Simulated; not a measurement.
Reaction (substitution at a C–Si bond): `[SiH3]C1[SiH2][SiH2]1` + NH₃ → `NC1[SiH2][SiH2]1` + SiH₄

Program: an electronic-structure code. Geometries: PBE0-D4/def2-TZVP. ΔE: electronic, gas phase. CCSD(T)/CBS is the MP2 limit (def2-TZVPP, def2-QZVPP) plus CCSD(T) − MP2 in def2-TZVPP, frozen cores. This one scheme is used for every species. DFT in def2-TZVPP. B3LYP here is the variant with VWN-RPA as its local correlation; programs differ in this. One conformer a species, not always the lowest. Close contacts that the SMILES don't draw, and that count in the energies: H···Si 1.62 Å in `[SiH3]C1[SiH2][SiH2]1`.

Q: Is it downhill or uphill in electronic energy at CCSD(T)/CBS, and by how much? (Best estimate.)

A: The calculation gave: Uphill: ΔE = +21.2 kcal/mol.

Q: What do these levels give: LDA (SPW92), B97M-V, B3LYP-D4, r2SCAN0-D4, B2PLYP, r2SCANh, LC-ωPBE, CCSD/def2-SVP, CCSD(T)/def2-SVP, HF/def2-TZVPP, CCSD/def2-TZVPP, SCS-MP2/def2-QZVPP? (An estimate is asked.)

A: the program gave: LDA (SPW92) 19.4, B97M-V 21.4, B3LYP-D4 19.3, r2SCAN0-D4 19.6, B2PLYP 18.6, r2SCANh 18.9, LC-ωPBE 16.4, CCSD/def2-SVP 13.9, CCSD(T)/def2-SVP 14.3, HF/def2-TZVPP 14.4, CCSD/def2-TZVPP 20.0, SCS-MP2/def2-QZVPP 20.0 kcal/mol.

Largest T1 diagnostic among the species: 0.015.

Leaving LDA and LC-ωPBE aside and taking each functional with its dispersion term where it has one, the values, not all of them listed here, spread over 5.5 kcal/mol, from ωB97X-V to ωB97M-V. LDA lies +1.0 kcal/mol from PBE without D4. The D4 term adds +2.5 kcal/mol with B3LYP and +1.4 kcal/mol with PBE0; it sums over pairs of atoms, weighted by their polarisabilities, and B3LYP, whose exchange is more repulsive, gets the larger term. At CCSD(T), def2-SVP lies −6.9 kcal/mol from the extrapolated value and def2-TZVPP −0.5 kcal/mol.

Wall times of runs on species here (4 to 12 atoms): CCSD(T)/def2-SVP single point (4 runs), 0.15 to 4.6 s each; LC-wPBE/def2-TZVPP single point (3 runs), 0.75 to 4.7 s each; wB97X-V/def2-TZVPP single point (4 runs), 1.9 to 14 s each; wB97M-V/def2-TZVPP single point (4 runs), 1.9 to 20 s each; MP2/def2-QZVPP single point (2 runs), 22 to 57 s each; PBE0-D4/def2-TZVP vibrational analysis (4 runs), 7.5 s to 4.7 min each. They ran on 2 to 4 threads of various AMD EPYC and Arm Neoverse processors (where recorded). Some hosts were shared, and the program was a development build.
